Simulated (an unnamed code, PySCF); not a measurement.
B3LYP/6-311+G** against CCSD(T) for Li2Si. Each level is taken at its own relaxed geometries (PySCF for B3LYP/6-311+G**; the unnamed code for the rest; where no basis is named, def2-TZVP; correlated levels with the program's default frozen cores; DFT functionals carry a dispersion term only where D3 is named; B3LYP without a tag has the VWN-RPA local term).

The structure compared is the lowest at CCSD(T) among those that both levels reach and that pass the checks made (modes over 15 cm⁻¹, clear bonding, no singlet with degenerate open orbitals and, where defined, T1 under 0.022 for singlets or 0.03 for open shells and <S²> within 0.1 of the pure value). Its geometry at B3LYP/6-311+G**:

```xyz
3

Li    -2.3886     0.0067    -0.0068
Si     0.0002    -0.0010     0.0000
Li     2.3890    -0.0088     0.0067
```
Charge 0, spin multiplicity 3.

```
quantity                                              B3LYP/6-311+G**  B3LYP/6-31G*  LDA/6-31G*  r2SCANh  CAM-B3LYP    MP2  CCSD(T)
----------------------------------------------------  ---------------  ------------  ----------  -------  ---------  -----  -------
mean Li–Si bond of the triplet (Å)                              2.389         2.402       2.392    2.396      2.364  2.402      [?]
highest mode of the triplet (cm⁻¹)                                498           490         488      499        514    497      [?]
harmonic zero-point energy of the triplet (kcal/mol)             1.56          1.49        1.50     1.52       1.59   1.52      [?]
```

Task: Estimate the withheld CCSD(T) values from the levels shown.

Result: 
- mean Li–Si bond of the triplet (Å), CCSD(T): 2.395
- highest mode of the triplet (cm⁻¹), CCSD(T): 500
- harmonic zero-point energy of the triplet (kcal/mol), CCSD(T): 1.51

B3LYP/6-311+G** − CCSD(T): mean Li–Si bond of the triplet (Å) -0.006; highest mode of the triplet (cm⁻¹) -2; harmonic zero-point energy of the triplet (kcal/mol) +0.05.

Open shells are unrestricted. CCSD(T) started from a stationary point reached with r2SCANh/def2-TZVP; MP2 started from a stationary point reached with r2SCANh/def2-TZVP. Only some starts were tried; other isomers or loose complexes may lie lower. Multiplicity 1 is left out (a spin-unstable determinant at B3LYP/6-311+G**). Modes are matched by rank, not by symmetry. The multiplicity alone is fixed; the levels may sit in different spatial states. 

CCSD(T) is a level with limits of its own, so these are differences from it and not errors. Differences are taken before rounding.
Like structures have the same bonds, angles within 12° and torsions within 30°; open shells and d-metal species must also agree within 0.045 Å and 12 % in the top mode, and such a diatomic may not be both longer by over 0.015 Å and stiffer by over 3 % at one level, to screen out the grossest mismatches of electronic state.
MP2, CCSD(T): Frozen core orbitals: 5, fewer than the noble-gas cores hold.
Bonds are judged by distance (1.2 times the sum of covalent radii, 1.32 for bridging hydrogen, 1.5 where pieces are held stiffly; atoms across a flat four-ring of two O, N, S or halogen bridges, and doubly bridged s-block atoms, are not joined).
